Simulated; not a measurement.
Reactions of C₂H₈B₂, SMILES `BCBC`.

Program: an electronic-structure code. Geometries: PBE0-D4/def2-TZVP. ΔE: electronic, gas phase. CCSD(T)/CBS adds triple-zeta CCSD(T) − MP2 to the extrapolated MP2 energy (def2 sets, frozen cores). This one scheme is used for every species. DFT in def2-TZVPP. For Ge outer-core shells are correlated without core-valence functions, which leaves a few kJ/mol of doubt a bond. Scalar relativity is left out up to krypton. Each species was taken in one conformer, which may not be the lowest.

```json
{"reaction": "`BCBC` + `S[SiH2]S` → `CB[SiH2]S` + `BCS`", "ωB97X-V (kJ/mol)": "151", "CCSD(T)/CBS(def2) (kJ/mol)": "156"}
{"reaction": "`BCBC` + H₂ → `BC` + `BC`", "ωB97X-V (kJ/mol)": "1", "CCSD(T)/CBS(def2) (kJ/mol)": "5"}
{"reaction": "`BCBC` + `C[NH][GeH3]` → `B[N](C)[GeH3]` + `CBC`", "ωB97X-V (kJ/mol)": "-137", "CCSD(T)/CBS(def2) (kJ/mol)": "-141"}
{"reaction": "`BCBC` + H₂O → `CBCO` + BH₃", "ωB97X-V (kJ/mol)": "118", "CCSD(T)/CBS(def2) (kJ/mol)": "130"}
{"reaction": "`BCBC` + CH₃NH₂ → `CBNC` + `BC`", "ωB97X-V (kJ/mol)": "-131", "CCSD(T)/CBS(def2) (kJ/mol)": "-131"}
{"reaction": "`BCBC` + `[SiH3][GeH3]` → `CB[SiH3]` + `B[CH2][GeH3]`", "ωB97X-V (kJ/mol)": "55", "CCSD(T)/CBS(def2) (kJ/mol)": "52"}
{"reaction": "`BCBC` + `NCCN` → `BNCCN` + `CBC`", "ωB97X-V (kJ/mol)": "-145", "CCSD(T)/CBS(def2) (kJ/mol)": "-145"}
{"reaction": "`BCBC` + H₂O → `BCBO` + CH₄", "ωB97X-V (kJ/mol)": "-142", "CCSD(T)/CBS(def2) (kJ/mol)": "-138"}
{"reaction": "`BCBC` + `[CH3][AlH][OH]` → `B[O][AlH][CH3]` + `CBC`", "ωB97X-V (kJ/mol)": "-126", "CCSD(T)/CBS(def2) (kJ/mol)": "-123"}
{"reaction": "`BCBC` + `COCN` → `BNCOC` + `CBC`", "ωB97X-V (kJ/mol)": "-127", "CCSD(T)/CBS(def2) (kJ/mol)": "-127"}
```

Largest T1 diagnostic: 0.013, for `BCBO`.

Wall times of runs on species here (2 to 14 atoms): PBE0-D4/def2-TZVPP single point (25 runs), 0.05 to 4.4 s each on 2 to 4 threads; PBE0-D4/def2-TZVP vibrational analysis (22 runs), 0.15 s to 3.3 min each on 2 to 4 threads, plus one NVIDIA H100 GPU for one of the runs. They ran on various AMD EPYC and Arm Neoverse processors (where recorded). Some hosts and some GPUs were shared, so the times are rough. The program was a development build.
